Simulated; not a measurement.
Task: Predict a relaxed structure of fac-Cr(NCMe)3(CO)3 (C9H9CrN3O3), charge 0, singlet, at r2SCAN-D4/def2-SVP.

Result: 
```xyz
25

C     1.4418    1.7157    1.3435
C     2.5655    2.2562    2.0818
C    -2.6015    0.1512   -1.1646
C    -0.9950   -1.9997    1.3620
C    -1.0413   -3.2388    2.1119
C    -1.1843    2.3159   -1.1729
C     0.7897   -0.5257   -2.4392
C     1.5998   -1.0575   -3.5165
C    -2.2227    1.4580    1.0360
Cr   -1.1261    0.7351   -0.2444
N     0.5140    1.3270    0.7563
N    -1.0101   -0.9987    0.7667
N     0.1063   -0.0766   -1.6098
O    -3.5419   -0.2110   -1.7473
O    -1.2307    3.3196   -1.7608
O    -2.9243    1.9202    1.8418
H     2.2528    2.5457    3.0976
H     2.9626    3.1498    1.5747
H     3.3754    1.5151    2.1653
H    -1.6345   -3.9929    1.5707
H    -1.5082   -3.0731    3.0957
H    -0.0290   -3.6415    2.2710
H     1.9638   -0.2414   -4.1606
H     1.0071   -1.7487   -4.1365
H     2.4707   -1.6039   -3.1224
```
Point group Cs (tolerance 0.1 Å). The metal has 6 neighbours: C 1.83 Å, C 1.83 Å, C 1.83 Å, N 2.01 Å, N 2.01 Å, N 2.01 Å. This is one stationary point.

The restricted singlet is unstable towards broken spin symmetry in Hartree–Fock (as tested in another run); at r2SCAN-D4/def2-SVP this wasn't settled.

The r2SCAN-D4/def2-SVP relaxation behind this (25 atoms in its input) took 27 s on one NVIDIA H100 GPU, with 2 threads of AMD EPYC 7R13. Launch command: `dft run in.yaml --threads 2 --pin off --events-out ev --progress --plain --max-ram 22528MiB --backend cuda --devices 0, --max-vram 18GiB`. The host and GPU were shared, so the time is rough. The program was a development build.
